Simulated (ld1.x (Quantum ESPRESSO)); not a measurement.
## Building the PAW potential for polonium (PBEsol, scalar-relativistic).

The input file (ld1.x (Quantum ESPRESSO) 7.5):

```
&input
   title='Po', zed=84., rel=1, dft='PBESOL', iswitch=3,
   config='[Xe] 4f14 5d10 6s2 6p4',
   nld=3, rlderiv=2.75, eminld=-4.0, emaxld=5.0, deld=0.02
 /
 &inputp
   pseudotype=3, lpaw=.true., tm=.true., lloc=-1, rcloc=1.95,
   nlcc=.true.,
   which_augfun='PSQ', rmatch_augfun=1.40,
   file_pseudopw='Po.UPF', file_wfcaegen='ae.wfc', file_wfcncgen='nc.wfc', file_beta='beta', file_chi='chi', file_wfcusgen='us.wfc'
 /
6
6S  1  0   2.00   0.00  1.90  2.15  0.0
6S  1  0   0.00  -0.05  1.90  2.15  0.0
6P  2  1   4.00   0.00  1.80  2.55  0.0
6P  2  1   0.00   3.15  1.80  2.55  0.0
5D  3  2  10.00   0.00  1.35  1.60  0.0
5D  3  2   0.00   2.30  1.35  1.60  0.0
 &test
   configts(1)='5d10 6s2 6p4'
 /
```

Command:

```bash
ld1.x < Po.in > Po.out
```

Output (shortened: banner, matrices, multipoles, cross overlaps and the repeated all-electron block are left out):

```
Program LD1 v.7.5
     --------------------------- All-electron run ----------------------------

     Po
     scalar relativistic calculation

     atomic number is 84.00
     dft =PBESOL   lsd =0 sic =0 latt =0  beta=0.20 tr2=1.0E-14
     Exchange-correlation= PBESOL
                           (   1   4  10   8   0   0   0)
     mesh =1283 r(mesh) =  98.90732 a.u. xmin = -7.00 dx = 0.01250
     1 Ry =  13.60569312 eV, c = 137.03599908

     n l     nl                  e(Ry)          e(Ha)          e(eV)
     1 0     1S 1( 2.00)     -6854.4065     -3427.2033    -93258.9515
     2 0     2S 1( 2.00)     -1237.1071      -618.5535    -16831.6992
     2 1     2P 1( 6.00)     -1055.0605      -527.5303    -14354.8297
     3 0     3S 1( 2.00)      -300.2322      -150.1161     -4084.8668
     3 1     3P 1( 6.00)      -248.4267      -124.2134     -3380.0176
     4 0     4S 1( 2.00)       -69.7969       -34.8984      -949.6351
     4 1     4P 1( 6.00)       -52.8313       -26.4156      -718.8061
     3 2     3D 1(10.00)      -197.2666       -98.6333     -2683.9490
     5 0     5S 1( 2.00)       -12.6355        -6.3177      -171.9145
     5 1     5P 1( 6.00)        -7.8015        -3.9007      -106.1443
     4 2     4D 1(10.00)       -33.7162       -16.8581      -458.7321
     4 3     4F 1(14.00)       -12.7275        -6.3638      -173.1666
     5 2     5D 1(10.00)        -2.4405        -1.2202       -33.2042
     6 0     6S 1( 2.00)        -1.2474        -0.6237       -16.9719
     6 1     6P 1( 4.00)        -0.4152        -0.2076        -5.6491

     final scf error:  6.2E-15 reached in  26 iterations

     Etot =  -44373.799510 Ry,  -22186.899755 Ha, -603736.298829 eV

     Ekin =   50534.707001 Ry,   25267.353500 Ha,  687559.715509 eV
     Encl = -111090.755265 Ry,  -55545.377633 Ha,-1511466.724939 eV
     Eh   =   16976.250100 Ry,    8488.125050 Ha,  230973.649233 eV
     Exc  =    -794.001345 Ry,    -397.000672 Ha,  -10802.938633 eV

     normalization and overlap integrals

     s(1S/1S) =  1.000000  <r> =   0.0155  <r2> =    0.0003  r(max) =   0.0095
     s(2S/2S) =  1.000000  <r> =   0.0654  <r2> =    0.0051  r(max) =   0.0554
     s(2P/2P) =  1.000000  <r> =   0.0597  <r2> =    0.0044  r(max) =   0.0465
     s(3S/3S) =  1.000000  <r> =   0.1687  <r2> =    0.0326  r(max) =   0.1563
     s(3P/3P) =  1.000000  <r> =   0.1711  <r2> =    0.0340  r(max) =   0.1563
     s(4S/4S) =  1.000000  <r> =   0.3701  <r2> =    0.1545  r(max) =   0.3479
     s(4P/4P) =  1.000000  <r> =   0.3955  <r2> =    0.1777  r(max) =   0.3703
     s(3D/3D) =  1.000000  <r> =   0.1551  <r2> =    0.0282  r(max) =   0.1280
     s(5S/5S) =  1.000000  <r> =   0.8089  <r2> =    0.7325  r(max) =   0.7552
     s(5P/5P) =  1.000000  <r> =   0.9207  <r2> =    0.9545  r(max) =   0.8346
     s(4D/4D) =  1.000000  <r> =   0.4144  <r2> =    0.1980  r(max) =   0.3750
     s(4F/4F) =  1.000000  <r> =   0.4290  <r2> =    0.2191  r(max) =   0.3351
     s(5D/5D) =  1.000000  <r> =   1.1753  <r2> =    1.5928  r(max) =   0.9942
     s(6S/6S) =  1.000000  <r> =   2.0535  <r2> =    4.7643  r(max) =   1.7890
     s(6P/6P) =  1.000000  <r> =   2.8131  <r2> =    9.1292  r(max) =   2.2972

     ------------------------ End of All-electron run ------------------------

     --------------------- Generating PAW atomic setup --------------------

      Generating local potential from pseudized AE potential:
      Matching radius rcloc =   1.9500

      Local pseudo, rcloc= 1.953 Estimated cut-off energy=     6.60 Ry

      Computing core charge for nlcc:

       r > 0.81 : true rho core
       r < 0.81 : rho core = a sin(br)/r    a=  35.59  b=   3.01

      Integrated core pseudo-charge :  15.45
      Wfc-us  6S rcutus= 2.158  Estimated cut-off energy=    10.34 Ry
      Wfc-us  6S rcutus= 2.158  Estimated cut-off energy=    13.10 Ry
      Wfc-us  6P rcutus= 2.571  Estimated cut-off energy=    11.60 Ry
      Wfc-us  6P rcutus= 2.571  Estimated cut-off energy=    22.50 Ry
      Wfc-us  5D rcutus= 1.599  Estimated cut-off energy=    46.62 Ry
      Wfc-us  5D rcutus= 1.599  Estimated cut-off energy=    81.42 Ry

     Required augmentation: PSQ   radius:    1.400000

     Q pseudized with Bessel functions
     Expected ecutrho=     215.9066 due to l1=  2   l2=  2

     Estimated PAW energy = -932.500688 Ryd

     ------------------- End of pseudopotential generation -------------------

     Computing logarithmic derivative in   2.75372
     Computing logarithmic derivative in   2.75372
     Computing the partial wave expansion
     R is outside the sphere for l=    0 j= 0.00
     R is outside the sphere for l=    0 j= 0.00
     R is outside the sphere for l=    1 j= 0.00
     R is outside the sphere for l=    1 j= 0.00
     R is outside the sphere for l=    2 j= 0.00
     R is outside the sphere for l=    2 j= 0.00

     ---------------------- Testing the pseudopotential ----------------------

     Po
     scalar relativistic calculation

     atomic number is 84.00   valence charge is 16.00
     dft = SLA  PW   PSX  PSC   lsd =0 sic =0 latt =0  beta=0.20 tr2=1.0E-14
     mesh =1283 r(mesh) =  98.90732 xmin = -7.00 dx = 0.01250

     n l     nl             e AE (Ry)        e PS (Ry)    De AE-PS (Ry)
     3 2     5D   1(10.00)       -2.44046       -2.44046        0.00000
     1 0     6S   1( 2.00)       -1.24741       -1.24742        0.00000
     2 1     6P   1( 4.00)       -0.41520       -0.41520        0.00000

     eps = 5.6E-15  iter =  4

     Etot =  -44373.799510 Ry,  -22186.899755 Ha, -603736.298829 eV
     Etotps =  -932.500706 Ry,    -466.250353 Ha,  -12687.318446 eV

     Ekin =     337.361060 Ry,     168.680530 Ha,    4590.031051 eV
     Encl =    -618.657593 Ry,    -309.328797 Ha,   -8417.265365 eV
     Ehrt =     142.797165 Ry,      71.398582 Ha,    1942.854401 eV
     Ecxc =    -794.001337 Ry,    -397.000669 Ha,  -10802.938534 eV
     (Ecc =     -34.777551 Ry,     -17.388776 Ha,    -473.172688 eV)

     ---------------------- End of pseudopotential test ----------------------
```

Generation and configuration tests took about 2.3 s on one core of a shared server CPU.

Transferability test of the new file with ld1.x, input:

```
&input
   title='Po', zed=84., rel=1, dft='PBESOL', iswitch=2,
   config='[Xe] 4f14 5d10 6s2 6p4'
 /
 &test
   file_pseudo='Po.UPF', nconf=8,
   configts(1)='5d10 6s2 6p4',
   configts(2)='5d10 6s2 6p3',
   configts(3)='5d10 6s2 6p2',
   configts(4)='5d10 6s2 6p1',
   configts(5)='5d9 6s2 6p5',
   configts(6)='5d9 6s2 6p4',
   configts(7)='5d10 6s1 6p5',
   configts(8)='5d10 6s2 6p0'
 /
```

```bash
ld1.x < Po.test.in > Po.test.out
```

Pseudopotential blocks of its output, shortened (energy terms left out):

```
     ---------------------- Testing the pseudopotential ----------------------

     n l     nl             e AE (Ry)        e PS (Ry)    De AE-PS (Ry)
     3 2     5D   1(10.00)       -2.44046       -2.44046        0.00000
     1 0     6S   1( 2.00)       -1.24741       -1.24742        0.00000
     2 1     6P   1( 4.00)       -0.41520       -0.41520        0.00000

     eps = 1.4E-16  iter =  4

     Etot =  -44373.799510 Ry,  -22186.899755 Ha, -603736.298829 eV
     Etotps =  -932.500707 Ry,    -466.250353 Ha,  -12687.318453 eV

     ---------------------- End of pseudopotential test ----------------------

          ---------------------- Testing the pseudopotential ----------------------

     n l     nl             e AE (Ry)        e PS (Ry)    De AE-PS (Ry)
     3 2     5D   1(10.00)       -3.06929       -3.06937        0.00008
     1 0     6S   1( 2.00)       -1.84217       -1.84211       -0.00006
     2 1     6P   1( 3.00)       -0.95674       -0.95669       -0.00005

     eps = 2.1E-15  iter = 12

     Etot =  -44373.119866 Ry,  -22186.559933 Ha, -603727.051811 eV
     Etotps =  -931.820771 Ry,    -465.910385 Ha,  -12678.067450 eV
     dEtot_ae =       0.679643 Ry
     dEtot_ps =       0.679936 Ry,   Delta E=      -0.000293 Ry

     ---------------------- End of pseudopotential test ----------------------

          ---------------------- Testing the pseudopotential ----------------------

     n l     nl             e AE (Ry)        e PS (Ry)    De AE-PS (Ry)
     3 2     5D   1(10.00)       -3.78349       -3.78385        0.00036
     1 0     6S   1( 2.00)       -2.50417       -2.50411       -0.00006
     2 1     6P   1( 2.00)       -1.55940       -1.55935       -0.00005

     eps = 3.1E-15  iter = 10

     Etot =  -44371.866711 Ry,  -22185.933355 Ha, -603710.001762 eV
     Etotps =  -930.567065 Ry,    -465.283533 Ha,  -12661.009917 eV
     dEtot_ae =       1.932799 Ry
     dEtot_ps =       1.933642 Ry,   Delta E=      -0.000843 Ry

     ---------------------- End of pseudopotential test ----------------------

          ---------------------- Testing the pseudopotential ----------------------

     n l     nl             e AE (Ry)        e PS (Ry)    De AE-PS (Ry)
     3 2     5D   1(10.00)       -4.56483       -4.56572        0.00089
     1 0     6S   1( 2.00)       -3.21560       -3.21566        0.00005
     2 1     6P   1( 1.00)       -2.20716       -2.20721        0.00005

     eps = 8.1E-15  iter = 11

     Etot =  -44369.987621 Ry,  -22184.993810 Ha, -603684.435438 eV
     Etotps =  -928.687049 Ry,    -464.343524 Ha,  -12635.430992 eV
     dEtot_ae =       3.811889 Ry
     dEtot_ps =       3.813658 Ry,   Delta E=      -0.001769 Ry

     ---------------------- End of pseudopotential test ----------------------

          ---------------------- Testing the pseudopotential ----------------------

     n l     nl             e AE (Ry)        e PS (Ry)    De AE-PS (Ry)
     3 2     5D   1( 9.00)       -2.77152       -2.77628        0.00475
     1 0     6S   1( 2.00)       -1.38748       -1.38795        0.00047
     2 1     6P   1( 5.00)       -0.48733       -0.48753        0.00020

     eps = 2.7E-15  iter = 21

     Etot =  -44371.645525 Ry,  -22185.822763 Ha, -603706.992376 eV
     Etotps =  -930.343215 Ry,    -465.171608 Ha,  -12657.964282 eV
     dEtot_ae =       2.153985 Ry
     dEtot_ps =       2.157492 Ry,   Delta E=      -0.003507 Ry

     ---------------------- End of pseudopotential test ----------------------

          ---------------------- Testing the pseudopotential ----------------------

     n l     nl             e AE (Ry)        e PS (Ry)    De AE-PS (Ry)
     3 2     5D   1( 9.00)       -3.42119       -3.42652        0.00534  !
     1 0     6S   1( 2.00)       -2.00339       -2.00406        0.00067
     2 1     6P   1( 4.00)       -1.05389       -1.05421        0.00032

     eps = 1.1E-15  iter = 12

     Etot =  -44370.880840 Ry,  -22185.440420 Ha, -603696.588301 eV
     Etotps =  -929.577897 Ry,    -464.788948 Ha,  -12647.551599 eV
     dEtot_ae =       2.918670 Ry
     dEtot_ps =       2.922810 Ry,   Delta E=      -0.004140 Ry

     ---------------------- End of pseudopotential test ----------------------

          ---------------------- Testing the pseudopotential ----------------------

     n l     nl             e AE (Ry)        e PS (Ry)    De AE-PS (Ry)
     3 2     5D   1(10.00)       -2.55614       -2.55658        0.00045
     1 0     6S   1( 1.00)       -1.31941       -1.31945        0.00004
     2 1     6P   1( 5.00)       -0.46234       -0.46233       -0.00001

     eps = 5.6E-15  iter = 11

     Etot =  -44372.954883 Ry,  -22186.477441 Ha, -603724.807097 eV
     Etotps =  -931.655899 Ry,    -465.827950 Ha,  -12675.824259 eV
     dEtot_ae =       0.844627 Ry
     dEtot_ps =       0.844808 Ry,   Delta E=      -0.000181 Ry

     ---------------------- End of pseudopotential test ----------------------

          ---------------------- Testing the pseudopotential ----------------------

     n l     nl             e AE (Ry)        e PS (Ry)    De AE-PS (Ry)
     3 2     5D   1(10.00)       -5.40226       -5.40378        0.00152
     1 0     6S   1( 2.00)       -3.96500       -3.96528        0.00028
     2 1     6P   1( 0.00)       -2.88957       -2.88978        0.00021

     eps = 9.2E-15  iter = 10

     Etot =  -44367.443111 Ry,  -22183.721555 Ha, -603649.815614 eV
     Etotps =  -926.141106 Ry,    -463.070553 Ha,  -12600.791674 eV
     dEtot_ae =       6.356399 Ry
     dEtot_ps =       6.359601 Ry,   Delta E=      -0.003202 Ry

     ---------------------- End of pseudopotential test ----------------------
```
